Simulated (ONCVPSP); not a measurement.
# Cutoff test, neptunium (Np), ONCV

| Item | Value |
| --- | --- |
| Element | neptunium (Np) |
| Generator | ONCVPSP 4.0.1 |
| Type | optimised norm-conserving Vanderbilt (ONCV) |
| Functional | PBE |
| Relativity | scalar-relativistic |
| Frozen core | [Xe] 4f14 5d10 |
| Valence charge | 15 |
| Reference configuration | 5f5 6s2 6p6 7s2 |
| Partial waves | 6s+7s: rc 2.05 bohr, ncon 4, nbas 7, qcut 5.9 1/bohr, 2 projectors; 6p: rc 1.95 bohr, ncon 4, nbas 8, qcut 5.1 1/bohr, 2 projectors, debl 2.9 Ha; d scattering state at 0.36 Ha: rc 2.00 bohr, ncon 4, nbas 9, qcut 5.4 1/bohr, 2 projectors, debl 2.8 Ha; 5f: rc 1.75 bohr, ncon 4, nbas 9, qcut 11.2 1/bohr, 1 projector |
| Local potential | polynomial inside 1.20 bohr (lpopt 5, dvloc0 0 Ha) |
| Core correction | polynomial model core, fcfact 0.35 |

In the d channel the program set the typed energies aside and used 0.050, 2.850 Ha.

**Question.** For each optimised wave give the share of its norm inside rc, the residual kinetic energy above qcut (Ha) and the cutoffs (Ha) for errors of 10, 1, 0.1 and 0.01 mHa per electron.

**Answer.**

| wave | norm inside rc | residual KE | 10 mHa | 1 mHa | 0.1 mHa | 0.01 mHa |
| --- | --- | --- | --- | --- | --- | --- |
| 6s | 0.899 | 5.9e-06 | 10.3 | 12.9 | 15.2 | 17.3 |
| 7s | 0.045 | 3.9e-06 | 8.1 | 11.7 | 14.3 | 16.7 |
| 6p | 0.634 | 5.2e-04 | 8.6 | 12.0 | 38.5 | 54.8 |
| p projector 2 | 0.096 | 1.6e-03 | 10.0 | 14.1 | 37.0 | 63.3 |
| d projector 1 | 0.277 | 7.6e-06 | 3.6 | 5.5 | 10.7 | 14.4 |
| d projector 2 | 0.126 | 1.6e-03 | 6.3 | 29.2 | 92.9 | 111.5 |
| 5f | 0.713 | 4.0e-06 | 35.2 | 42.4 | 48.4 | 54.4 |

The occupied waves need 42 Ha and 48 Ha for 1 and 0.1 mHa. Note: ghosts flagged at negative energy: s at -247.9 eV; GHOST(+) flagged for p at 14.4 eV, d at 98.8 eV. A true bound ghost makes a file unfit for plane-wave use. 4 of 4 tests not solved or not reliable.

Timing: the ONCVPSP run behind this needed 4.4 s on one thread (processor not recorded).
